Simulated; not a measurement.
Total energies of the cluster B₈C from the program at PBE-D4/def2-TZVPD, gas phase (1 Eh = 27.2114 eV = 2625.5 kJ/mol). The reference geometry is relaxed at PBE0-D4/def2-SVP.

Cartesian coordinates in Å:
```
C -0.5721 -0.2359 -1.5999
B -0.0183 -2.0790 0.2759
B 0.0039 -0.0018 0.0119
B 0.4374 -1.2324 1.4553
B 0.6214 0.2588 1.7513
B -0.4664 -1.5358 -1.0911
B -0.4544 1.1549 -1.4914
B -0.0001 2.0716 -0.3435
B 0.4487 1.5996 1.0317
```

```tsv
state	geometry	energy (Eh)
charge 0 singlet	reference	-236.38990
charge -1 doublet	reference	-236.43866
charge -1 doublet	relaxed at PBE0-D4/def2-SVPD	-236.49310
free C atom (triplet)	–	-37.79605
free B atom (doublet)	–	-24.61015
```

Work out the vertical electron affinity, to the doublet.

E(charge 0 singlet) − E(charge -1 doublet) = -236.38990 − (-236.43866) = 0.04876 Eh = 1.33 eV.

How much does the charge -1 doublet relax, and what is the adiabatic electron affinity?

Relaxation: -236.43866 − (-236.49310) = 0.05444 Eh = 1.48 eV. Adiabatic electron affinity: 0.10320 Eh = 2.81 eV, without zero-point energy. Bonds change on the way (0 lost, 1 formed), so the relaxed form is another species. 

What is the binding energy per atom against free atoms?

Atoms: 1 × (-37.79605) + 8 × (-24.61015) = -234.67725 Eh. Binding: -234.67725 − (-236.38990) = 1.71265 Eh = 46.60 eV, or 5.18 eV for each of 9 atoms (no zero-point energy, no counterpoise term).

The restricted singlet is unstable towards broken spin symmetry in Hartree–Fock (as tested in another run); at PBE-D4/def2-TZVPD this wasn't settled. At PBE-D4/def2-TZVPD the highest occupied level of the charge -1 doublet lies above zero (up to 0.84 eV). By energy differences its removal costs 1.33 eV (vertical, to the charge 0 singlet, at PBE-D4/def2-TZVPD); a positive level beside a positive removal energy at the same level points to self-interaction error. 

The structure comes from a short search, and lower isomers may exist.

Timing: 3 timed runs behind this (PBE-D4/def2-TZVPD single point; inputs of 9 atoms) took 6.5 to 8 s of wall time each, on one NVIDIA H100 GPU, with 2 threads of AMD EPYC 7R13. Launch command: `dft run in.yaml --threads 2 --pin off --events-out ev --progress --plain --max-ram 32768MiB --backend cuda --devices 0, --max-vram 18GiB`. The hosts and some GPUs were shared with other jobs. The program was a development build.
